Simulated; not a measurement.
All-electron atom: Rf IV in [Rn] 5f14 7s1 (the NIST ground configuration).

All-electron calculation, Dirac Kohn-Sham, RPBE, spin-unpolarised, spherical densities, finite nucleus; Fermi nuclear charge, rms radius 5.95 fm (estimated from 0.836 A^(1/3) + 0.57 fm). Program: a radial shooting solver on a logarithmic mesh with Libxc functionals.

Energy parts (eV):
part                       energy
total                 -1053418.08
kinetic                1397484.11
electron-nucleus      -2816614.98
Hartree                 382200.81
exchange-correlation    -16488.01

Orbitals (lengths in bohr, moments of r in powers of bohr; <r^-3> diverges for s and p1/2; r(90%) holds 90 % of the orbital's charge):
| orbital | occ. | eigenvalue (eV) | <1/r> | <r^-3> | r(90%) |
|---|---|---|---|---|---|
| 1s1/2 | 2 | -157153.7 | 155.8 | - | 0.0212 |
| 2s1/2 | 2 | -30854.30 | 40.69 | - | 0.0741 |
| 2p1/2 | 2 | -29942.90 | 40.87 | - | 0.0632 |
| 2p3/2 | 4 | -22751.70 | 26.31 | 55700 | 0.0792 |
| 3s1/2 | 2 | -8102.525 | 14.53 | - | 0.180 |
| 3p1/2 | 2 | -7670.450 | 14.48 | - | 0.172 |
| 3p3/2 | 4 | -5961.467 | 10.61 | 14610 | 0.202 |
| 3d3/2 | 4 | -5284.525 | 10.51 | 2631 | 0.179 |
| 3d5/2 | 6 | -4967.056 | 9.848 | 1864 | 0.187 |
| 4s1/2 | 2 | -2227.826 | 6.223 | - | 0.374 |
| 4p1/2 | 2 | -2022.808 | 6.125 | - | 0.374 |
| 4p3/2 | 4 | -1550.812 | 4.803 | 4122 | 0.429 |
| 4d3/2 | 4 | -1229.221 | 4.632 | 715.5 | 0.429 |
| 4d5/2 | 6 | -1147.543 | 4.397 | 490.6 | 0.444 |
| 4f5/2 | 6 | -723.9117 | 4.168 | 129.6 | 0.432 |
| 4f7/2 | 8 | -700.7041 | 4.080 | 119.1 | 0.440 |
| 5s1/2 | 2 | -548.4773 | 2.844 | - | 0.741 |
| 5p1/2 | 2 | -461.3509 | 2.735 | - | 0.766 |
| 5p3/2 | 4 | -335.0334 | 2.222 | 1095 | 0.884 |
| 5d3/2 | 4 | -207.8756 | 2.005 | 165.5 | 0.976 |
| 5d5/2 | 6 | -189.4307 | 1.908 | 110.9 | 1.02 |
| 6s1/2 | 2 | -104.8713 | 1.194 | - | 1.62 |
| 6p1/2 | 2 | -77.5932 | 1.074 | - | 1.79 |
| 6p3/2 | 4 | -56.6318 | 0.8597 | 168.9 | 2.16 |
| 5f5/2 | 6 | -47.0954 | 1.432 | 17.60 | 1.44 |
| 5f7/2 | 8 | -44.0933 | 1.390 | 15.67 | 1.49 |
| 7s1/2 | 1 | -27.7187 | 0.4673 | - | 3.87 |

The highest occupied level is 7s1/2 at -27.719 eV. For comparison, the ionisation energy in NIST's Atomic Spectra Database is 31.87 eV (theoretical). In exact Kohn-Sham theory the highest level is minus the ionisation energy, but local and semilocal functionals leave it too shallow, through self-interaction and a potential that decays too fast; potentials with the right tail come closer. The density falls to 0.001 e/bohr^3 at r = 3.82 bohr. The electron density at the nucleus is 1.721e+07 e/bohr^3.

Beside tabulated values, note that spin-unpolarised runs miss the spin-polarisation part of the exchange energy of open shells.

Run time: the calculation behind this took 0.2 s of wall time on one thread (processor not recorded).
